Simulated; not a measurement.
All-electron atom: Sn V in [Kr] 4d10. All-electron calculation, scalar-relativistic Kohn-Sham, BLYP, spin-polarised, spherical densities, point nucleus. Program: a radial shooting solver on a logarithmic mesh with Libxc functionals.

Normalised radial functions P(r) = r R(r), r in bohr:

r              4s       4p       4d
0.001921   0.0965   0.0031   0.0000
0.0022     0.1079   0.0040   0.0000
0.002501   0.1196   0.0050   0.0000
0.002842   0.1323   0.0062   0.0000
0.00323    0.1458   0.0078   0.0001
0.003701   0.1613   0.0099   0.0001
0.004207   0.1766   0.0125   0.0001
0.004781   0.1926   0.0156   0.0002
0.005477   0.2101   0.0198   0.0003
0.006225   0.2267   0.0247   0.0004
0.007075   0.2429   0.0307   0.0005
0.008042   0.2583   0.0382   0.0007
0.009213   0.2729   0.0480   0.0011
0.01047    0.2840   0.0593   0.0015
0.0119     0.2916   0.0730   0.0022
0.01353    0.2943   0.0895   0.0031
0.0155     0.2904   0.1104   0.0044
0.01761    0.2786   0.1337   0.0062
0.02002    0.2574   0.1607   0.0088
0.02275    0.2252   0.1916   0.0122
0.02607    0.1775   0.2284   0.0173
0.02963    0.1192   0.2663   0.0239
0.03367    0.0480   0.3063   0.0327
0.03858   -0.0405   0.3490   0.0453
0.04384   -0.1327   0.3869   0.0610
0.04983   -0.2288   0.4188   0.0813
0.05664   -0.3217   0.4405   0.1071
0.06489   -0.4067   0.4463   0.1415
0.07375   -0.4624   0.4295   0.1811
0.08382   -0.4829   0.3855   0.2280
0.09526   -0.4574   0.3100   0.2815
0.1091    -0.3716   0.1930   0.3440
0.124     -0.2340   0.0506   0.4050
0.141     -0.0481  -0.1156   0.4634
0.1615     0.1834  -0.3030   0.5153
0.1836     0.4045  -0.4688   0.5464
0.2086     0.5930  -0.5998   0.5513
0.2371     0.7110  -0.6705   0.5212
0.2717     0.7223  -0.6549   0.4429
0.3088     0.6048  -0.5409   0.3217
0.3509     0.3643  -0.3313   0.1561
0.3989     0.0260  -0.0430  -0.0465
0.457     -0.3879   0.3126  -0.2865
0.5194    -0.7650   0.6472  -0.5154
0.5903    -1.0687   0.9340  -0.7250
0.6709    -1.2536   1.1335  -0.8940
0.7686    -1.2968   1.2228  -1.0096
0.8736    -1.2040   1.1896  -1.0491
0.9929    -1.0186   1.0632  -1.0232
1.138     -0.7735   0.8650  -0.9357
1.293     -0.5447   0.6572  -0.8133
1.469     -0.3499   0.4610  -0.6696
1.67      -0.2037   0.2971  -0.5209
1.913     -0.1020   0.1685  -0.3733
2.175     -0.0471   0.0891  -0.2546
2.472     -0.0191   0.0421  -0.1611
2.809     -0.0067   0.0175  -0.0936
3.218     -0.0018   0.0059  -0.0470
3.658     -0.0004   0.0018  -0.0217

4s: eigenvalue -176.13 eV, 3 radial nodes at r = 0.0363, 0.145, 0.402 bohr, <r> = 0.817 bohr, 90 % of the charge inside 1.18 bohr. 4p: eigenvalue -131.84 eV, 2 radial nodes at r = 0.129, 0.406 bohr, <r> = 0.883 bohr, 90 % of the charge inside 1.30 bohr. 4d: eigenvalue -67.526 eV, 1 radial node at r = 0.388 bohr, <r> = 1.07 bohr, 90 % of the charge inside 1.65 bohr.

Cost: the calculation behind this took 0.17 s of wall time on one thread (processor not recorded).
